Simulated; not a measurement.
A set of 12 reactions (ligand exchange), with CCSD(T)/CBS values in kJ/mol:

```json
{"reaction": "`CO[SiH2][SiH2]N` + `S[SiH2]Cl` → `CO[SiH2]S[SiH2]Cl` + `N[SiH3]`", "ΔE": "-86.4"}
{"reaction": "`[OH][GeH2][OH]` + NH₃ → `[NH2][GeH2][OH]` + H₂O", "ΔE": "26.5"}
{"reaction": "`C=N[SiH2]N` + CH₃NH₂ → `C=N[SiH2]NC` + NH₃", "ΔE": "-4.1"}
{"reaction": "`O[SiH](Br)[O][AlH2]` + CH₃OH → `CO[SiH](O)Br` + `[OH][AlH2]`", "ΔE": "22.3"}
{"reaction": "`[OH][GeH2][OH]` + CH₃OH → `C[O][GeH2][OH]` + H₂O", "ΔE": "-2.1"}
{"reaction": "`[OH][Sc]([OH])[OH]` + H–F → `[OH][Sc]([OH])[F]` + H₂O", "ΔE": "-52.9"}
{"reaction": "`[SiH3]C1=CO[SiH2]1` + `N=C(N)O` → `N=C(N)O[SiH3]` + `C1=C[SiH2]O1`", "ΔE": "-57.8"}
{"reaction": "`C[O][Ga]([OH])[O]C` + HCl → `C[O][Ga]([OH])[Cl]` + CH₃OH", "ΔE": "-64.1"}
{"reaction": "`C[N](C)[Zn][Cl]` + HBr → `C[N](C)[Zn][Br]` + HCl", "ΔE": "-17.6"}
{"reaction": "`CN[BH][GeH3]` + `OC(O)=S` → `OC(=S)[O][GeH3]` + `BNC`", "ΔE": "-35.9"}
{"reaction": "`C[SiH2][SnH2][SH]` + H–F → `C[SiH2][SnH2][F]` + H₂S", "ΔE": "12.0"}
{"reaction": "`C=C=N[SiH](F)F` + `[OH][GeH3]` → `F[SiH](F)[O][GeH3]` + `C=C=N`", "ΔE": "-68.4"}
```

Gas-phase electronic energies from the program, PBE0-D4/def2-TZVP geometries. CBS: MP2 limit from def2 TZ/QZ plus the TZ coupled-cluster correction, frozen cores. This one scheme is used for every species. DFT in def2-TZVPP. B3LYP here is the variant with VWN-RPA as its local correlation; programs differ in this. Elements past krypton have def2 core potentials. For Br, Ga, Ge, Sc, Sn outer-core shells are correlated without core-valence functions, which leaves a few kJ/mol of doubt a bond. Scalar relativity is left out up to krypton. One conformer a species, not always the lowest.

(1) Give the mean, mean absolute and largest difference (level minus CCSD(T)/CBS, kJ/mol) for: PBE0-D4, B3LYP-D4, ωB97M-V, B2PLYP, PBE, B3LYP, HF/def2-TZVPP, MP2/def2-TZVPP, SCS-MP2/def2-TZVPP, CCSD(T)/def2-TZVPP, HF/def2-QZVPP, MP2/def2-QZVPP, HF/CBS(def2), CCSD/CBS(def2). (Best estimate.)

The largest T1 diagnostic in the set is 0.016, for `[OH][Sc]([OH])[F]` (customary mark 0.02).

CCSD(T)/CBS is a level of theory with its own doubt, and the functionals carry their triple-zeta basis error, so these figures describe this set and don't rank the functionals.

## Answers

(1) The calculation gave: 
| level | mean | mean absolute | largest |
| --- | --- | --- | --- |
| PBE0-D4 | 2.1 | 4.8 | 9.9 |
| B3LYP-D4 | -0.8 | 3.6 | -10.6 |
| ωB97M-V | -1.3 | 3.4 | -8.8 |
| B2PLYP | -0.6 | 4.5 | -12.2 |
| PBE | 3.5 | 8.5 | 20.3 |
| B3LYP | 0.0 | 6.6 | -19.7 |
| HF/def2-TZVPP | -4.4 | 9.9 | -27.3 |
| MP2/def2-TZVPP | -0.1 | 3.2 | -9.3 |
| SCS-MP2/def2-TZVPP | -1.0 | 3.3 | -13.4 |
| CCSD(T)/def2-TZVPP | 0.3 | 1.7 | -3.6 |
| HF/def2-QZVPP | -4.9 | 10.5 | -29.3 |
| MP2/def2-QZVPP | -0.4 | 3.0 | -11.1 |
| HF/CBS(def2) | -5.0 | 10.6 | -29.6 |
| CCSD/CBS(def2) | -0.4 | 1.3 | -2.7 |

Wall times of runs on species here (2 to 14 atoms): PBE0-D4/def2-TZVPP single point (40 runs), 0.15 to 9 s each on 2 to 8 threads, plus one NVIDIA H100 GPU for 3 of the runs; wB97M-V/def2-TZVPP single point (40 runs), 0.55 to 36 s each on 2 to 8 threads, plus one NVIDIA H100 GPU for 3 of the runs; MP2/def2-QZVPP single point (27 runs), 4.6 to 34 s each on 2 to 4 threads, plus one NVIDIA H100 GPU for 4 of the runs; PBE0-D4/def2-TZVP vibrational analysis (28 runs), 0.8 s to 6.3 min each on 2 to 8 threads, plus one NVIDIA H100 GPU for one of the runs. They ran on various AMD EPYC, Arm Neoverse and Intel Xeon processors (where recorded). Some hosts and some GPUs were shared, so the times are rough. The program was a development build.
